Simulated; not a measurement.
All-electron atom: Sg4+ in [Rn] 5f14 6d1.5 7s0.5 (fractional occupations, a model configuration).

Calculated with a radial shooting solver on a logarithmic mesh with Libxc functionals: Dirac Kohn-Sham, HCTH/407, spin-unpolarised, spherical densities, finite nucleus; open shells fill j = l - 1/2 first; Fermi nuclear charge, rms radius 5.97 fm (estimated from 0.836 A^(1/3) + 0.57 fm).

Energy parts (hartree):
total: -40761.1170
kinetic: 54960.0968
electron-nucleus: -109746.0701
Hartree: 14671.5786
exchange-correlation: -646.7223

Orbitals (lengths in bohr, moments of r in powers of bohr; <r^-3> diverges for s and p1/2; r(90%) holds 90 % of the orbital's charge):
orbital  occ.  eigenvalue (hartree)   <1/r>      <r^2>  <r^-3>  r(90%)  small-component weight
1s1/2       2             -6067.959   162.5  0.0001706       -  0.0205                1.79e-01
2s1/2       2             -1202.612   42.70   0.002447       -  0.0718                4.35e-02
2p1/2       2             -1168.670   42.98   0.001613       -  0.0611                4.40e-02
2p3/2       4             -875.8477   26.92   0.002763   59900  0.0775                3.45e-02
3s1/2       2             -318.1784   15.19    0.01601       -   0.175                1.52e-02
3p1/2       2             -301.8954   15.17    0.01409       -   0.167                1.53e-02
3p3/2       4             -231.9649   10.88    0.02007   15850   0.197                1.25e-02
3d3/2       4             -206.3733   10.79    0.01477    2864   0.175                1.24e-02
3d5/2       6             -193.6032   10.08    0.01631    1998   0.182                1.17e-02
4s1/2       2             -88.91005   6.500    0.07233       -   0.362                5.84e-03
4p1/2       2             -81.11033   6.410    0.07064       -   0.361                5.75e-03
4p3/2       4             -61.61205   4.946    0.09534    4522   0.418                4.67e-03
4d3/2       4             -49.37351   4.780    0.09145   791.0   0.416                4.45e-03
4d5/2       6             -46.04404   4.526    0.09870   533.5   0.432                4.21e-03
4f5/2       6             -29.90699   4.304    0.08648   142.3   0.418                3.87e-03
4f7/2       8             -28.94999   4.209    0.08973   130.2   0.425                3.77e-03
5s1/2       2             -22.73457   2.983     0.2868       -   0.713                2.12e-03
5p1/2       2             -19.36754   2.877     0.3010       -   0.735                2.02e-03
5p3/2       4             -14.03911   2.307     0.4059    1226   0.853                1.59e-03
5d3/2       4              -9.11752   2.096     0.4733   188.8   0.934                1.35e-03
5d5/2       6              -8.34176   1.991     0.5136   124.5   0.974                1.26e-03
5f5/2       6              -2.72636   1.554     0.8384   21.52    1.30                8.13e-04
5f7/2       8              -2.58772   1.512     0.8842   19.21    1.33                7.77e-04
6s1/2       2              -4.86020   1.275      1.294       -    1.52                5.62e-04
6p1/2       2              -3.75675   1.161      1.527       -    1.67                4.76e-04
6p3/2       4              -2.79466  0.9270      2.191   208.7    2.00                3.31e-04
6d3/2     1.5              -1.55121  0.6999      3.740   20.27    2.67                1.90e-04
6d5/2       0              -1.46971  0.6634      4.116   13.00    2.80                1.73e-04
6f5/2       0              -0.65025  0.3472      13.41  0.7760    5.00                4.79e-05
6f7/2       0              -0.64526  0.3439      13.69  0.7352    5.04                4.78e-05
7s1/2     0.5              -1.46032  0.5254      6.649       -    3.45                1.17e-04
7p1/2       0              -1.18545  0.4601      8.502       -    3.90                9.21e-05
7p3/2       0              -1.01999  0.3963      11.11   38.88    4.41                7.32e-05

The highest occupied level is 7s1/2 at -39.737 eV. The configuration is held as typed, so some empty levels lie below it. The electron density at the nucleus is 2.05e+07 e/bohr^3. The density falls to 0.001 e/bohr^3 at r = 3.51 bohr.

The calculation behind this took 0.22 s of wall time on one thread (processor not recorded).
